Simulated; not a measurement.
One start relaxed at several levels (unnamed code in def2-TZVP with def2 ECPs; correlated levels with the program's default frozen cores; the program runs unrestricted): hydrogen iodide, multiplicity 3.

```xyz
2

I      0.7760     0.0085    -0.0050
H     -0.7760    -0.0085     0.0050
```
Charge 0, spin multiplicity 3.

CCSD(T) started from a stationary point reached with PBE0/def2-TZVP with def2 ECPs. Bonds are judged by distance (1.2 times the sum of covalent radii, 1.32 for bridging hydrogen, 1.5 where pieces are held stiffly; atoms across a flat four-ring of two O, N, S or halogen bridges, and doubly bridged s-block atoms, are not joined).

The multiplicity alone is fixed; the levels may sit in different spatial states.

```json
[
 {"level": "PBE", "first stationary point": "shallow minimum of a very loose contact (lowest mode 52 cm⁻¹)", "lowering from it (kcal/mol)": "0.0", "final structure": "separated I + H (closest contact I···H 4.2 Å), [H].[I]", "point group": "C∞v", "lowest mode (cm⁻¹)": "52", "rough cost (core-s, shared machine)": "30"},
 {"level": "r2SCAN", "first stationary point": "minimum", "lowering from it (kcal/mol)": "0.0", "final structure": "complex of I + H (closest contact I···H 2.8 Å), [H].[I]", "point group": "C∞v", "lowest mode (cm⁻¹)": "304", "rough cost (core-s, shared machine)": "20"},
 {"level": "B3LYP (VWN5)", "first stationary point": "minimum of the loosely bound pieces", "lowering from it (kcal/mol)": "0.0", "final structure": "complex of I + H (closest contact I···H 3.3 Å), [H].[I]", "point group": "C∞v", "lowest mode (cm⁻¹)": "82", "rough cost (core-s, shared machine)": "20"},
 {"level": "PBE0", "first stationary point": "shallow minimum of a very loose contact (lowest mode 24 cm⁻¹)", "lowering from it (kcal/mol)": "0.0", "final structure": "separated I + H (closest contact I···H 4.3 Å), [H].[I]", "point group": "C∞v", "lowest mode (cm⁻¹)": "24", "rough cost (core-s, shared machine)": "20"},
 {"level": "CCSD(T)", "first stationary point": "shallow minimum of a very loose contact (lowest mode 61 cm⁻¹)", "lowering from it (kcal/mol)": "0.0", "final structure": "separated I + H (closest contact I···H 4.3 Å), [H].[I]", "point group": "C∞v", "lowest mode (cm⁻¹)": "61", "rough cost (core-s, shared machine)": "300 (from a pre-relaxed start)"}
]
```

Spin–orbit coupling is left out, which matters for heavy atoms. Which piece holds the spin is not read from the run.
PBE: At this level the state lies 78.9 kcal/mol above the end found at multiplicity 1.
PBE, B3LYP (VWN5), PBE0: At the end point <S²> = 2.00.
PBE, B3LYP (VWN5), PBE0, CCSD(T): Distances between the pieces and their soft modes are only loosely converged.
r2SCAN: At this level the state lies 77.3 kcal/mol above the end found at multiplicity 1.
r2SCAN: At the end point <S²> = 2.01.
B3LYP (VWN5): At this level the state lies 78.0 kcal/mol above the end found at multiplicity 1.
PBE0: At this level the state lies 77.4 kcal/mol above the end found at multiplicity 1.
CCSD(T): At this level the state lies 75.9 kcal/mol above the end found at multiplicity 1.
CCSD(T): At the end point <S²> of the reference = 2.01.
CCSD(T): Frozen orbitals beyond the core potentials: 4.
